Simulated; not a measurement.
Reactions of BFH₇NSi₂ (`B[SiH2]N[SiH2]F`).

Calculated with an electronic-structure code (gas phase, PBE0-D4/def2-TZVP geometries, no zero-point term in ΔE). CBS: MP2 limit from def2 TZ/QZ plus the TZ coupled-cluster correction, frozen cores. This one scheme is used for every species. DFT in def2-TZVPP. One conformer a species, not always the lowest.

```json
{"reaction": "`B[SiH2]N[SiH2]F` + `N[SiH](O)F` → `B[SiH2]N` + `O[SiH](F)N[SiH2]F`", "CCSD(T)/CBS(def2) (kJ/mol)": "1"}
{"reaction": "`B[SiH2]N[SiH2]F` + HCl → `B[SiH2]Cl` + `N[SiH2]F`", "CCSD(T)/CBS(def2) (kJ/mol)": "-48"}
{"reaction": "`B[SiH2]N[SiH2]F` + `CB(N)N` → `BNB(C)N` + `F[SiH2]N[SiH3]`", "CCSD(T)/CBS(def2) (kJ/mol)": "?"}
{"reaction": "`B[SiH2]N[SiH2]F` + `C[SiH](F)P` → `B[SiH2][SiH](C)F` + `F[SiH2]NP`", "CCSD(T)/CBS(def2) (kJ/mol)": "87"}
{"reaction": "`B[SiH2]N[SiH2]F` + `CO[CH2][AlH][CH3]` → `[BH2][AlH][CH2]OC` + `C[SiH2]N[SiH2]F`", "CCSD(T)/CBS(def2) (kJ/mol)": "-1"}
{"reaction": "`B[SiH2]N[SiH2]F` + `N[SiH2][SiH3]` → `BN[SiH2][SiH3]` + `F[SiH2]N[SiH3]`", "CCSD(T)/CBS(def2) (kJ/mol)": "?"}
{"reaction": "`B[SiH2]N[SiH2]F` + `N=C(O)Cl` → `BOC(=N)Cl` + `F[SiH2]N[SiH3]`", "CCSD(T)/CBS(def2) (kJ/mol)": "-132"}
{"reaction": "`B[SiH2]N[SiH2]F` + `NBO` → `NBO[SiH2]F` + `B[SiH2]N`", "CCSD(T)/CBS(def2) (kJ/mol)": "?"}
{"reaction": "`B[SiH2]N[SiH2]F` + `O[SiH](O)F` → `O[SiH](F)O[SiH2]F` + `B[SiH2]N`", "CCSD(T)/CBS(def2) (kJ/mol)": "-51"}
{"reaction": "`B[SiH2]N[SiH2]F` + CH₃OH → `B[SiH2]OC` + `N[SiH2]F`", "CCSD(T)/CBS(def2) (kJ/mol)": "-41"}
```

Fill in the missing values. (An estimate is asked.)

Computed: `B[SiH2]N[SiH2]F` + `CB(N)N` → `BNB(C)N` + `F[SiH2]N[SiH3]`: -163.6 kJ/mol; `B[SiH2]N[SiH2]F` + `N[SiH2][SiH3]` → `BN[SiH2][SiH3]` + `F[SiH2]N[SiH3]`: -171.3 kJ/mol; `B[SiH2]N[SiH2]F` + `NBO` → `NBO[SiH2]F` + `B[SiH2]N`: -38.3 kJ/mol.

Largest T1 diagnostic: 0.014, for `[BH2][AlH][CH2]OC`.

Wall times of runs on species here (2 to 14 atoms): PBE0-D4/def2-TZVPP single point (26 runs), 0.2 to 7.5 s each on 2 to 4 threads, plus one NVIDIA H100 GPU for one of the runs; PBE0-D4/def2-TZVP vibrational analysis (22 runs), 1.5 s to 3.9 min each on 2 to 4 threads, plus one NVIDIA H100 GPU for one of the runs. They ran on various AMD EPYC and Arm Neoverse processors (where recorded). Some hosts and some GPUs were shared, so the times are rough. The program was a development build.
